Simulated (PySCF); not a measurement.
## Removing the step error of a finite difference

System: H2MgOSe, singlet, geometry from GFN2-xTB (such geometries of metal compounds can be far from the true shape). Level: PBE/6-31G, polarisability run with PySCF. Sums are taken with unrounded values, so a last digit can differ.

Second differences of the energy in a field along z gave a polarisability along z of 35.809 bohr³ at step 0.005 and 36.169 bohr³ at step 0.02 (atomic units).

**Question.** Extrapolate to zero step.

**Answer.** The leading error of a symmetric difference goes as h², so A(h) = A0 + c h². Then c = (36.169 - (35.809))/(0.02² - 0.005²) = 961 (atomic units) and A0 = 35.809 - c × 0.005² = 35.785 bohr³. The analytic value from the same program and level is 35.785 bohr³: the smaller step missed it by 0.023, the extrapolation by -0.001.
